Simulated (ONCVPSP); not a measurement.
What one change does to a pseudopotential (astatine (At), ONCV)

| Property | Result |
| --- | --- |
| Element | astatine (At) |
| Generator | ONCVPSP 4.0.1 |
| Type | optimised norm-conserving Vanderbilt (ONCV) |
| Functional | PBEsol |
| Relativity | scalar-relativistic |
| Frozen core | [Kr] 4d10 4f14 |
| Valence charge | 25 |
| Reference configuration | 5s2 5p6 5d10 6s1.75 6p5.25 |
| Partial waves | 5s+6s: rc 1.30 bohr, ncon 4, nbas 8, qcut 9 1/bohr, 2 projectors; 5p+6p: rc 1.20 bohr, ncon 4, nbas 9, qcut 11.1 1/bohr, 2 projectors; 5d: rc 1.80 bohr, ncon 4, nbas 8, qcut 9.8 1/bohr, 1 projector |
| Local potential | polynomial inside 1.05 bohr (lpopt 4, dvloc0 0 Ha) |
| Core correction | none |

All-electron outer shells of the reference configuration (PBEsol, scalar-relativistic, ld1.x):

```json
{"shell": "4d", "level (eV)": "-488.92", "outermost node (bohr)": "0.18", "outermost maximum (bohr)": "0.37"}
{"shell": "4f", "level (eV)": "-194.96", "outermost node (bohr)": "–", "outermost maximum (bohr)": "0.33"}
{"shell": "5s", "level (eV)": "-186.95", "outermost node (bohr)": "0.43", "outermost maximum (bohr)": "0.74"}
{"shell": "5p", "level (eV)": "-117.20", "outermost node (bohr)": "0.46", "outermost maximum (bohr)": "0.81"}
{"shell": "5d", "level (eV)": "-39.99", "outermost node (bohr)": "0.49", "outermost maximum (bohr)": "0.97"}
{"shell": "6s", "level (eV)": "-19.68", "outermost node (bohr)": "0.93", "outermost maximum (bohr)": "1.70"}
{"shell": "6p", "level (eV)": "-6.85", "outermost node (bohr)": "1.07", "outermost maximum (bohr)": "2.16"}
```

Change: all radii scaled by about 1.10 (s 1.44, p 1.32, d 1.98 bohr); local potential polynomial inside 1.16 bohr (lpopt 4, dvloc0 0 Ha).

Cutoffs: the cutoffs (Ha) at which the residual kinetic energy of the hardest occupied pseudo-wave falls to 1 and 0.1 mHa per electron; they do not see the model core or the augmentation charge, which bear on the density cutoff. Errors are all-electron minus pseudo energies relative to the spin-unpolarised reference configuration.

Problem. What does the change do?

Solution. The potential gets softer (48 Ha and 55 Ha → 43 Ha and 50 Ha); of the 4 tests that both files solve, the error grows in 0 and shrinks in 1 by more than 15 % and 0.3 meV (median size 7.6 → 6.1 meV); neither file shows a bound ghost. A larger radius leaves more room for a smooth pseudo-wave, so fewer plane waves are needed.

| quantity | base | changed |
| --- | --- | --- |
| cutoff, loose | 48 Ha | 43 Ha |
| cutoff, tight | 55 Ha | 50 Ha |
| loose cutoff by channel | s 34 Ha, p 48 Ha, d 30 Ha | s 31 Ha, p 43 Ha, d 29 Ha |
| bound ghosts | none | none |
| GHOST(+) flags under 300 eV | none | none |
| error for 5s2 5p6 5d10 6s2 6p5, meV [ΔE -3.20 eV] | +0.6 | +0.7 |
| error for 5s2 5p6 5d10 6s2 6p4, meV [ΔE 7.32 eV] | -3.6 | -3.3 |
| error for 5s2 5p6 5d10 6s2 6p3, meV [ΔE 26.08 eV] | -12 | -11 |
| error for 5s2 5p6 5d9 6s2 6p5, meV [ΔE 43.16 eV] | -18 | -8.8 |

Of two timed runs behind this, the shorter took 3.4 s of wall time and the longer 3.5 s, on one thread (processor not recorded).
